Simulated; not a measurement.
Species: Pu2+. Configuration: [Rn] 5f4 7p2 (not the ground configuration). All-electron calculation, scalar-relativistic Kohn-Sham, PBE, spin-unpolarised, spherical densities, point nucleus. Program: a radial shooting solver on a logarithmic mesh with Libxc functionals.

X-ray form factor f0, the Fourier transform of the density (f0(0) = 92):

sin(theta)/lambda (1/angstrom),f0 (electrons)
0.05,90.571
0.1,87.148
0.15,83.063
0.2,78.835
0.25,74.543
0.3,70.325
0.4,62.743
0.5,56.533
0.6,51.337
0.8,42.883
1,36.377
1.25,30.136
1.5,25.177
2,18.214

Cost: the run behind this took 0.2 s of wall time on one thread of AMD EPYC 7R43. The host was shared with other jobs.
